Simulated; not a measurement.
Program: an electronic-structure code.

Input:

```yaml
crystal:
  lattice:
    - [0.0, 5.43, 5.43]
    - [5.43, 0.0, 5.43]
    - [5.43, 5.43, 0.0]
  atoms:
    - { symbol: Si, position: [-0.00056816, 0.00042167, 0.00017048] }
    - { symbol: Si, position: [0.12221404, 0.12306169, 0.12284243] }
    - { symbol: Si, position: [-0.00240539, -0.00163288, 0.502108] }
    - { symbol: Si, position: [0.1222083, 0.123051, 0.63207493] }
    - { symbol: Si, position: [-0.00241216, 0.50233015, -0.00183742] }
    - { symbol: Si, position: [0.12220112, 0.63232446, 0.12282002] }
    - { symbol: Si, position: [-0.00241479, 0.50232066, 0.5020873] }
    - { symbol: Si, position: [0.12700898, 0.62451847, 0.62431402] }
    - { symbol: Si, position: [0.50146538, -0.00160966, -0.00180668] }
    - { symbol: Si, position: [0.63134209, 0.12309018, 0.12286883] }
    - { symbol: Si, position: [0.50146236, -0.00161855, 0.50212458] }
    - { symbol: Si, position: [0.62374322, 0.12773932, 0.62433928] }
    - { symbol: Si, position: [0.50145684, 0.50234977, -0.00182693] }
    - { symbol: Si, position: [0.62373762, 0.62453737, 0.12755673] }
    - { symbol: Si, position: [0.49957774, 0.50031064, 0.500128] }
    - { symbol: Si, position: [0.62373589, 0.62452972, 0.62432167] }
    - { symbol: Li, position: [0.24940283, 0.25044488, 0.25017876] }
total_charge: 1
basis:
  ecutwfc: 420.0
kpoints:
  mp_grid: { grid: [2, 2, 2] }
hamiltonian:
  xc: pbesol
  pseudopotentials: { kind: paw, paw: { folder: soft_1 } }
scf:
  occupations: { method: gaussian, width: 0.02 }
  lower_state_search: "off"
  max_iter: 82
neb:
  images: 3
  f_tol: 0.05
  max_iterations: 8
  order_check: false
  final_atoms:
    - { symbol: Li, position: [0.37257545, -0.12360182, 0.37520103] }
    - { symbol: Si, position: [0.62671599, 0.6232703, 0.62684626] }
    - { symbol: Si, position: [0.50199314, 0.49366843, 0.50214575] }
    - { symbol: Si, position: [0.62675467, 0.62327003, 0.12306285] }
    - { symbol: Si, position: [0.4976007, 0.50086293, 0.00073428] }
    - { symbol: Si, position: [0.62410285, 0.12555062, 0.62504423] }
    - { symbol: Si, position: [0.50206821, 0.00230835, 0.50221698] }
    - { symbol: Si, position: [0.6267902, 0.12697235, 0.12306647] }
    - { symbol: Si, position: [0.50214868, 0.00238093, -0.00686611] }
    - { symbol: Si, position: [0.12267536, 0.62323695, 0.62703022] }
    - { symbol: Si, position: [0.00058419, 0.50099402, 0.49748609] }
    - { symbol: Si, position: [0.12508908, 0.62494524, 0.12499559] }
    - { symbol: Si, position: [0.00061805, 0.50102437, 0.00090262] }
    - { symbol: Si, position: [0.1226804, 0.12711463, 0.62706429] }
    - { symbol: Si, position: [-0.00786098, 0.00265868, 0.50258216] }
    - { symbol: Si, position: [0.12268313, 0.12714979, 0.12304043] }
    - { symbol: Si, position: [0.00064875, -0.00257552, 0.00093157] }
```

Launched with:

```bash
$ dft run input.yaml --threads 1 --pin off --max-ram 3072MiB --backend cpu --events-out ev --progress --plain --runs-dir out
```

Task: Does this input run?

Result: The program refused the input.

```
Error: 2 input errors — fix all and re-run
  1. invalid value for `neb.final_atoms`: atom 0 is Li but atom 0 of crystal.atoms is Si — the final endpoint must list the same atoms in the same order
  2. invalid value for `neb.final_atoms`: atom 16 is Si but atom 16 of crystal.atoms is Li — the final endpoint must list the same atoms in the same order
```

Cost: the PBEsol path search behind this (17 atoms in its input) lasted 0.02 s of wall time on one thread of Intel Xeon 6975P-C (Granite Rapids). The host was shared, and the program was a development build.
